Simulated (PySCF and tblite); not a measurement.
C5H7FO, numbered as in [F:1][CH2:2][C:3]1=[CH:4][O:5][CH2:6][CH2:7]1.

Geometries GFN2-xTB; weights from PBE0-D3(BJ)/pcSseg-1 (IEF-PCM, benzene) energies and GFN2-xTB thermal corrections, with symmetry numbers and mirror pairs. Conformers within 3 kcal/mol (GFN2-xTB free energy) were kept, 3 at most. Couplings: B3LYP/6-31G* with pcJ-1 on H, F (gas phase; spin-dipole term only for pairs with B, N, F, Si or P). Couplings are for ¹⁹F, ¹H; a prime marks the second kind of pair between the same two sets of atoms. H–H couplings come out 0.1 to 0.9 Hz lower than with pcJ-1 on all atoms. Run with PySCF (density fitting) and tblite.

Torsions listed: F1–C2–C3–C7. The 5-ring runs over atoms 3–4–5–6–7. Of a mirror pair one member is shown.

| conformer | shape | weight % |
| --- | --- | --- |
| 1 | 5-ring flat; 69° | 96.6 |
| 2 | 5-ring flat; 179° | 3.4 |

**Question.** Give the couplings in each conformer and the averages at 298.15 K (pairs that fast motion interchanges averaged).

**Answer.** 
```json
{"coupling": "²J(F1,H2)", "pairs": "2", "1": "55.9", "2": "52.2", "average (Hz)": "55.7"}
{"coupling": "²J(H2,H2)", "pairs": "1", "1": "-10.5", "2": "-14.1", "average (Hz)": "-10.6"}
{"coupling": "²J(H6,H6)", "pairs": "1", "1": "-10.5", "2": "-10.5", "average (Hz)": "-10.5"}
{"coupling": "³J(H6,H7)", "pairs": "2", "1": "14.8", "2": "14.7", "average (Hz)": "14.8"}
{"coupling": "³J(H6,H7′)", "pairs": "2", "1": "8.1", "2": "7.8", "average (Hz)": "8.0"}
{"coupling": "²J(H7,H7)", "pairs": "1", "1": "-14.9", "2": "-14.5", "average (Hz)": "-14.9"}
```

The minima are those of GFN2-xTB; planar forms about aryl–S or allylic bonds may be saddles in DFT.

Computed couplings to fluorine can be off by tens of per cent at such levels.


Conformer gaps in pcSseg-1 on xTB geometries can be 2 kcal/mol off for S=O, P=O and other polar bonds.

The calculation behind this (14 atoms in its input) needed 1.7 min (wall time) on one thread of Intel Xeon 6975P-C. The host was shared with other jobs, which can slow a run.
